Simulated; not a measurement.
Input:

Input:
```yaml
crystal:
  periodic: [false, false, false]
  atoms:
    - {symbol: Al, position_ang: [0.17602537, -0.00344413, -0.12737045]}
    - {symbol: O, position_ang: [1.45110253, -0.15899861, -1.08948892]}
    - {symbol: Br, position_ang: [-1.62798096, 0.21657198, 1.23384001]}
basis:
  gaussian:
    orbitals: def2-TZVP
hamiltonian:
  xc: b3lyp
  dispersion: d3bj
total_charge: 1
magnetization: {spin_polarized: true, initial_magnetization: 1}
relax: {f_tol: 0.002, max_steps: 150}
```

Problem. What final total energy does it print?

Solution. -2891.59378 Eh (B3LYP-D3(BJ)/def2-TZVP). The basis has 116 functions.
